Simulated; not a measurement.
Reactions of `[CH3][Al]([CH3])[AlH][Cl]`.

Computed with an electronic-structure code on PBE0-D4/def2-TZVP structures; ΔE is electronic, products minus reactants. CCSD(T)/CBS adds triple-zeta CCSD(T) − MP2 to the extrapolated MP2 energy (def2 sets, frozen cores). This one scheme is used for every species. Elements past krypton have def2 core potentials. For Se, Te outer-core shells are correlated without core-valence functions, which leaves a few kJ/mol of doubt a bond. Scalar relativity is left out up to krypton. One conformer a species, not always the lowest. Close contacts that the SMILES don't draw, and that count in the energies: H···Al 1.99 Å in `B[NH][AlH][Cl]`.

| reaction | CCSD/CBS(def2) (kcal/mol) |
| --- | --- |
| `[CH3][Al]([CH3])[AlH][Cl]` + H₂ → `[CH3][AlH][CH3]` + `[AlH2][Cl]` | -3.8 |
| `[CH3][Al]([CH3])[AlH][Cl]` + `CC(C)(C)C` → `CC(C)(C)[CH2][AlH][Cl]` + `[CH3][AlH][CH3]` | 4.1 |
| `[CH3][Al]([CH3])[AlH][Cl]` + `BN` → `B[NH][Al]([CH3])[CH3]` + `[AlH2][Cl]` | -19.6 |
| `[CH3][Al]([CH3])[AlH][Cl]` + H₂Se → `[CH3][Al]([CH3])[SeH]` + `[AlH2][Cl]` | -31.2 |
| `[CH3][Al]([CH3])[AlH][Cl]` + `N=C=O` → `[CH3][Al]([CH3])[N]=C=O` + `[AlH2][Cl]` | -37.5 |
| `[CH3][Al]([CH3])[AlH][Cl]` + `CC(C)S` → `CC(C)[S][Al]([CH3])[CH3]` + `[AlH2][Cl]` | -27.0 |
| `[CH3][Al]([CH3])[AlH][Cl]` + CH₃NH₂ → `C[NH][AlH][Cl]` + `[CH3][AlH][CH3]` | -22.4 |
| `[CH3][Al]([CH3])[AlH][Cl]` + H₂Te → `[CH3][Al]([CH3])[TeH]` + `[AlH2][Cl]` | -30.8 |
| `[CH3][Al]([CH3])[AlH][Cl]` + `BN` → `B[NH][AlH][Cl]` + `[CH3][AlH][CH3]` | -16.4 |
| `[CH3][Al]([CH3])[AlH][Cl]` + `[SiH3]N[SiH3]` → `[SiH3][N]([SiH3])[AlH][Cl]` + `[CH3][AlH][CH3]` | -24.4 |

Give the CCSD(T)/CBS values in the same order. (Estimate.)

The calculation gave: -2.6, 3.6, -19.4, -31.1, -36.7, -27.5, -22.3, -30.9, -16.8, -24.8 kcal/mol.

Largest T1 diagnostic: 0.018, for `N=C=O`.

Wall times of runs on species here (2 to 20 atoms): PBE0-D4/def2-TZVP relaxation (21 runs), 0.15 s to 2.4 min each on 2 to 4 threads, plus one NVIDIA H100 GPU for 4 of the runs; PBE0-D4/def2-TZVP vibrational analysis (16 runs), 0.15 s to 4.2 min each on 2 to 4 threads, plus one NVIDIA H100 GPU for one of the runs. They ran on various AMD EPYC, Arm Neoverse and Intel Xeon processors (where recorded). Some hosts and some GPUs were shared, so the times are rough. The program was a development build.
